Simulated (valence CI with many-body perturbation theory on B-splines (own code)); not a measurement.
Es LXXXVI: E2, M1 decay

Computed by valence CI with perturbative core correlation (CI+MBPT): four valence electrons over a frozen Dirac-Fock core [Ne], radial functions for each j: 11 s, 11 p, 10 d, 8 f, 5 g, 2 h, with the one-electron correlation potential Σ1, the two-electron term Σ2, the three-electron term Σ3, Breit, model QED; selected CI, second order for the rest, scaled by the run's own slope (own B-spline code, finite nucleus).

No measured spectrum was set against this ion. As an estimate, large intervals hold to a few tenths of a per cent, small ones and those within an open d or f shell to about a per cent. Among the levels kept, up to 610 cm⁻¹ of a level comes from second order outside the variational space, and about a tenth of that is noise between levels of different J, which matters for small intervals.

Lines 1 to 25 of 25 in falling wavelength, among levels below 421.31 Ry, chosen from the decays that carry over 1 % of a level's rate. Wavelengths and rates use the calculated energies. Electric multipoles are in the length gauge with retardation, E1 and E2 with the static RPA response of the core. M1 uses the relativistic operator with retardation. S is in atomic units (e²a₀⁴ for E2 and M2, e²a₀⁶ for E3), for M1 in squared Bohr magnetons. Weak lines are less certain than strong ones. Lines between different terms over intervals too small for the method are left out, as are lines whose strength nearly cancels.

Levels are named by their leading jj configuration (3d3/2^4 stands for four electrons in 3d with j = 3/2), which in mixed levels can hold well under half, so a name can repeat and another be missing. Letters in brackets count levels of one name in rising energy.

| λ vac (nm) | Upper | Lower | Type | A (s⁻¹) | S (a.u.) |
| --- | --- | --- | --- | --- | --- |
| 0.8544 | (3s 3p1/2 3p3/2 3d5/2) J=4 [a] | (3s 3p1/2^2 3d5/2) J=3 | M1 | 1.57e+10 | 3.27e+00 |
| 0.8406 | (3s 3p1/2 3p3/2 3d3/2) J=0 | (3s 3p1/2^2 3d3/2) J=1 | M1 | 1.60e+10 | 3.53e-01 |
| 0.8390 | (3s 3p1/2 3p3/2 3d3/2) J=1 [a] | (3s 3p1/2^2 3d3/2) J=1 | M1 | 1.52e+10 | 9.96e-01 |
| 0.8355 | (3s 3p1/2 3p3/2 3d5/2) J=5 | (3s 3p1/2^2 3d5/2) J=3 | E2 | 1.30e+09 | 5.20e-04 |
| 0.8284 | (3s^2 3p3/2 3d5/2) J=4 | (3s^2 3p1/2 3d5/2) J=3 | M1 | 1.50e+10 | 2.85e+00 |
| 0.8284 | (3s^2 3p3/2 3d5/2) J=4 | (3s^2 3p1/2 3d5/2) J=3 | E2 | 5.61e+08 | 1.76e-04 |
| 0.8264 | (3s^2 3p3/2 3d5/2) J=4 | (3s^2 3p1/2 3d5/2) J=2 | E2 | 1.03e+09 | 3.19e-04 |
| 0.8263 | (3s 3p1/2 3p3/2 3d3/2) J=4 | (3s 3p1/2^2 3d3/2) J=2 | E2 | 1.46e+09 | 4.51e-04 |
| 0.8217 | (3s^2 3p1/2 3p3/2) J=1 | (3s^2 3p1/2^2) J=0 | M1 | 1.97e+10 | 1.22e+00 |
| 0.8177 | (3s^2 3p3/2 3d5/2) J=2 | (3s^2 3p1/2 3d5/2) J=2 | M1 | 1.17e+10 | 1.19e+00 |
| 0.8151 | (3s^2 3p1/2 3p3/2) J=2 | (3s^2 3p1/2^2) J=0 | E2 | 1.40e+09 | 2.25e-04 |
| 0.8149 | (3s^2 3p3/2^2) J=2 | (3s^2 3p1/2 3p3/2) J=2 | M1 | 1.51e+10 | 1.51e+00 |
| 0.8149 | (3s^2 3p3/2^2) J=2 | (3s^2 3p1/2 3p3/2) J=2 | E2 | 2.47e+09 | 3.97e-04 |
| 0.8085 | (3s^2 3p3/2^2) J=2 | (3s^2 3p1/2 3p3/2) J=1 | M1 | 1.51e+10 | 1.48e+00 |
| 0.8085 | (3s^2 3p3/2^2) J=2 | (3s^2 3p1/2 3p3/2) J=1 | E2 | 1.08e+09 | 1.66e-04 |
| 0.7995 | (3s^2 3p3/2^2) J=0 | (3s^2 3p1/2 3p3/2) J=2 | E2 | 3.81e+09 | 1.11e-04 |
| 0.7933 | (3s^2 3p3/2^2) J=0 | (3s^2 3p1/2 3p3/2) J=1 | M1 | 3.16e+10 | 5.84e-01 |
| 0.5892 | (3s 3p1/2 3p3/2 3d3/2) J=4 | (3s^2 3p1/2 3p3/2) J=2 | E2 | 4.59e+09 | 2.62e-04 |
| 0.5835 | (3s 3p1/2^2 3d3/2) J=2 | (3s^2 3p1/2^2) J=0 | E2 | 5.89e+09 | 1.78e-04 |
| 0.5811 | (3p1/2^2 3d3/2^2) J=2 | (3s 3p1/2^2 3d3/2) J=2 | E2 | 1.17e+10 | 3.47e-04 |
| 0.5780 | (3p1/2^2 3d3/2^2) J=2 | (3s 3p1/2^2 3d3/2) J=1 | E2 | 5.49e+09 | 1.58e-04 |
| 0.5708 | (3p1/2^2 3d3/2^2) J=0 | (3s 3p1/2^2 3d3/2) J=2 | E2 | 1.85e+10 | 9.99e-05 |
| 0.5040 | (3s 3p1/2 3d5/2^2) J=4 [b] | (3s^2 3p1/2 3d5/2) J=3 | E2 | 3.21e+10 | 8.39e-04 |
| 0.5023 | (3s 3p1/2^2 3d5/2) J=2 | (3s^2 3p1/2^2) J=0 | E2 | 2.16e+10 | 3.08e-04 |
| 0.4939 | (3p1/2^2 3d5/2^2) J=0 | (3s 3p1/2^2 3d5/2) J=2 | E2 | 3.62e+10 | 9.50e-05 |

Cost: the calculation behind this needed 1.8 min of wall time on one thread of Arm Neoverse V1. The host was shared with other jobs, which can slow a run.
